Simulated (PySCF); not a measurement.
These compounds are isomers of formula C7H9O2P.

A. `InChI=1S/C7H9O2P/c1-6-5-10(6,8)7-2-3-9-4-7/h2-4,6H,5H2,1H3/t6-,10+/m1/s1`
B. `C1=C([P@@](C)(=O)O)C=CC=C1`
C. SMILES O=[P@@]1(c2ccco2)[C@H](C)C1
D. SMILES C=CC1=C(C)[P@]1(=O)C(C)=O

Spectrum 1. ¹H NMR (500 MHz, computed): δ 7.66 (m, 1H), 7.62 (m, 1H), 6.71 (m, 1H), 2.06 (m, 1H), 1.99 (m, 1H), 1.19 (m, 3H), 1.09 (m, 1H). ¹³C{¹H} NMR (computed): δ 152.1 (CH), 147.5 (C), 133.7 (CH), 118.0 (CH), 21.2 (CH), 18.7 (CH2), 13.8 (CH3).

Spectrum 2. ¹H NMR (500 MHz, computed): δ 7.98 (m, 2H), 7.58 (m, 1H), 7.55 (m, 2H), 2.42 (br s, 1H), 1.42 (m, 3H). ¹³C{¹H} NMR (computed): δ 140.0 (C), 137.6 (CH), 137.5 (CH), 133.7 (CH), 18.3 (CH3).

Spectrum 3. ¹H NMR (500 MHz, computed): δ 6.67 (m, 1H), 6.00 (m, 1H), 5.90 (m, 1H), 2.85 (m, 3H), 2.20 (m, 3H). ¹³C{¹H} NMR (computed): δ 221.5 (C), 156.9 (C), 153.5 (C), 138.4 (CH2), 129.5 (CH), 37.5 (CH3), 14.1 (CH3).

Spectrum 4. ¹H NMR (500 MHz, computed): δ 7.94 (m, 1H), 7.47 (m, 1H), 6.05 (m, 1H), 1.54 (m, 3H), 1.35 (m, 1H), 1.33 (m, 1H), 1.22 (m, 1H). ¹³C{¹H} NMR (computed): δ 158.0 (CH), 148.7 (CH), 120.4 (C), 113.2 (CH), 20.4 (CH), 19.4 (CH2), 13.9 (CH3).

- PBE0/pcSseg-1 with gauge-including orbitals
- structure optimised with PBE0-D3(BJ)/def2-SVP
- run in PySCF 2.14
- no solvent, one computed conformer, no relativistic terms, rapidly exchanging positions averaged

δ = σ(ref) − σ, references computed at the same level: ¹H (σref 31.27), ¹³C (σref 184.41) against TMS. Splittings of carbon signals by F and P are missing where no couplings were computed. Where no couplings were computed, multiplicities follow the n + 1 count of equivalent neighbours, and m marks all less simple cases (inequivalent or close neighbours, rings, F or P nearby). Shifts are as computed. Against solution values, carbons near 30 ppm lie about +2 ppm off and those near 130 ppm about +5 ppm (rms about the fit 1.9 ppm; single classes can miss by 10 ppm). Of 1328 compounds with measured shifts, 309 miss one by over three times the rms of a fit or turn the order of signals round; such compounds aren't used in these exercises. Signals without a measured value on file couldn't be tested in this way; 1H shifts scatter by 0.2 ppm about their fit, and single ones miss by 0.5 ppm. OH and NH positions are gas-phase values without hydrogen bonding to other molecules.

Q: Which spectrum belongs to which compound?

A: 1–C, 2–B, 3–D, 4–A.

- Spectrum 1 (C): 7 ¹³C signals; δC 133.7 is an aromatic CH; δC 21.2 is a three-membered-ring carbon.
- Spectrum 2 (B): 5 ¹³C signals; δC 137.6 is an aromatic CH; δC 137.5 is an aromatic CH.
- Spectrum 3 (D): 7 ¹³C signals; δC 156.9 is a fully substituted alkene carbon; δC 153.5 is a fully substituted alkene carbon.
- Spectrum 4 (A): 7 ¹³C signals; δC 20.4 is a three-membered-ring carbon; δC 19.4 is a three-membered-ring carbon.

Cost: 4 timed runs behind this (PBE0/pcSseg-1 NMR shielding; inputs of 19 atoms) took 49 to 81 s of wall time each, on one thread of various Arm Neoverse and Intel Xeon processors. The hosts were shared with other jobs, which can slow a run.
